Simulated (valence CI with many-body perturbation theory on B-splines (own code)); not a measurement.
Forbidden lines of Lr38+

Level of theory: valence CI with perturbative core correlation (CI+MBPT): five valence electrons over a frozen Dirac-Fock core [Kr] 4d10 4f14, radial functions for each j: 9 s, 9 p, 8 d, 6 f, 3 g, 1 h, with the one-electron correlation potential Σ1 (screened to all orders), the two-electron term Σ2, the three-electron term Σ3, Breit, model QED; selected single and double excitations, second order for the rest (own B-spline code, finite nucleus).

No measured spectrum was set against this ion. As an estimate, large intervals hold to a few tenths of a per cent, small ones and those within an open d or f shell to about a per cent. The list stops below the first excitations out of the core.

Lines 1 to 6 of 6 in falling wavelength, among levels below 2250500 cm⁻¹, chosen from the decays that carry over 1 % of a level's rate. Wavelengths and rates use the calculated energies. Electric multipoles are in the length gauge, E1 and E2 with the static RPA response of the core. Weak lines are less certain than strong ones. Lines between different terms over intervals too small for the method are left out, as are lines whose strength nearly cancels.

Levels are named by their leading jj configuration (3d3/2^4 stands for four electrons in 3d with j = 3/2), which in mixed levels can hold well under half, so a name can repeat and another be missing.

```json
{"λ vac (Å)": "85.20", "Upper": "(5s^2 5p1/2 5p3/2^2) J=3/2", "Lower": "(5s^2 5p1/2^2 5p3/2) J=3/2", "Type": "M1", "A (s⁻¹)": "2.73e+07", "Branch %": "93.8"}
{"λ vac (Å)": "85.20", "Upper": "(5s^2 5p1/2 5p3/2^2) J=3/2", "Lower": "(5s^2 5p1/2^2 5p3/2) J=3/2", "Type": "E2", "A (s⁻¹)": "1.81e+06", "Branch %": "6.2"}
{"λ vac (Å)": "82.95", "Upper": "(5s^2 5p1/2 5p3/2^2) J=5/2", "Lower": "(5s^2 5p1/2^2 5p3/2) J=3/2", "Type": "E2", "A (s⁻¹)": "6.83e+06", "Branch %": "59.2"}
{"λ vac (Å)": "82.95", "Upper": "(5s^2 5p1/2 5p3/2^2) J=5/2", "Lower": "(5s^2 5p1/2^2 5p3/2) J=3/2", "Type": "M1", "A (s⁻¹)": "4.64e+06", "Branch %": "40.3"}
{"λ vac (Å)": "80.14", "Upper": "(5s^2 5p1/2 5p3/2^2) J=1/2", "Lower": "(5s^2 5p1/2^2 5p3/2) J=3/2", "Type": "M1", "A (s⁻¹)": "1.54e+07", "Branch %": "73.0"}
{"λ vac (Å)": "80.14", "Upper": "(5s^2 5p1/2 5p3/2^2) J=1/2", "Lower": "(5s^2 5p1/2^2 5p3/2) J=3/2", "Type": "E2", "A (s⁻¹)": "5.63e+06", "Branch %": "26.8"}
```

Cost: the run behind this took 2.3 min (wall time) on one thread of Arm Neoverse V2. The host was shared with other jobs, which can slow a run.
